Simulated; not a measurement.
System: C3H2F2, charge 0, singlet. C3H2F2 (SMILES C=C=C(F)F).
B3LYP-D3(BJ)/def2-TZVP minimum from the program:
```xyz
7

C     -2.1755     0.0005    -0.0234
C     -0.8757     0.0002    -0.0094
C      0.4193    -0.0001     0.0045
F      1.1859     1.0421    -0.2987
F      1.1787    -1.0427     0.3241
H     -2.7355    -0.2641    -0.9154
H     -2.7544     0.2653     0.8564
```
Charge 0, spin multiplicity 1.

Atomisation energy term by term, kcal/mol (programs: the program). Radicals and triplets start from unrestricted determinants; spin-orbit coupling is neglected. Cores are frozen in correlated methods. Rows without X2C or -DK are non-relativistic. CBS(X,Y): correlation extrapolated as X^-3, Hartree-Fock from the larger set. A bracket is a step between two methods taken in the basis named. 'core' is core correlation in cc-pwCVTZ, 'X2C' scalar relativity in cc-pVTZ-DK, both at CCSD(T). Where a partner has so few electrons that a lower coupled-cluster level is exact, that level stands in. The restricted determinant of C3H2F2 (C=C=C(F)F, singlet) is unstable towards broken spin symmetry in at least one set run.

| term | basis | kcal/mol |
|---|---|---|
| Hartree-Fock | cc-pVQZ | 494.51 |
| CCSD correlation | CBS(cc-pVTZ,cc-pVQZ) | 199.46 |
| (T) | CBS(cc-pVTZ,cc-pVQZ) | 18.41 |
| CCSDT(Q) - CCSD(T) | cc-pVDZ | 1.06 |
| core correlation | cc-pwCVTZ | 3.65 |
| scalar relativity | X2C, cc-pVTZ-DK | -0.83 |
| minus zero-point energy | B3LYP-D3(BJ)/def2-TZVP, harmonic | -25.76 |
| sum: D0 |  | 690.5 |
